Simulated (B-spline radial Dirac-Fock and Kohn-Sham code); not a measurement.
The computed values come from a radial atomic solver: Dirac-Fock energy differences between relaxed states, corrected for Breit and QED terms. Free atoms and ions in their tabulated ground configurations, energies from the vacuum level.

Question: Order these levels by binding energy, lowest first.
A. Au²⁺ 5p3/2
B. Te²⁺ 4d3/2
C. Cs 4d5/2
D. Hs²⁺ 5f5/2
E. La³⁺ 5p1/2
F. Bk⁴⁺ 6p3/2

Answer: E (51.72 eV), F (66.31 eV), B (70.10 eV), D (71.94 eV), C (81.95 eV), A (88.47 eV).
